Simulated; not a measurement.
Values are calculated unless marked as measured or tabulated.
All-electron atom: Te0.75+ in [Kr] 4d10 5s2 5p(up 2.25, down 1) (fractional occupations, a model configuration). Level of theory: scalar-relativistic Kohn-Sham, PBE, spin-polarised, spherical densities, point nucleus (a radial shooting solver on a logarithmic mesh with Libxc functionals).

Unscreened Slater integrals over Kohn-Sham orbitals (hartree). They are taken over the spin-up orbitals.

| integral | value |
|---|---|
| F0(5p,5p) | 0.35924 |
| F2(5p,5p) | 0.19228 |
| F0(5p,5s) | 0.39253 |
| G1(5p,5s) | 0.25588 |
| F0(5p,4d) | 0.45358 |
| F2(5p,4d) | 0.11885 |
| G1(5p,4d) | 0.037731 |
| G3(5p,4d) | 0.034135 |
| F0(5s,5s) | 0.43987 |
| F0(5s,4d) | 0.54021 |
| G2(5s,4d) | 0.067306 |
| F0(4d,4d) | 0.93000 |
| F2(4d,4d) | 0.46906 |
| F4(4d,4d) | 0.31029 |

Derived for the open shells (J is the average intra-shell exchange parameter used in DFT+U). 5p: J = F2/5 = 0.03846 hartree.

Time and hardware: the calculation behind this took 0.3 s on one thread (processor not recorded).
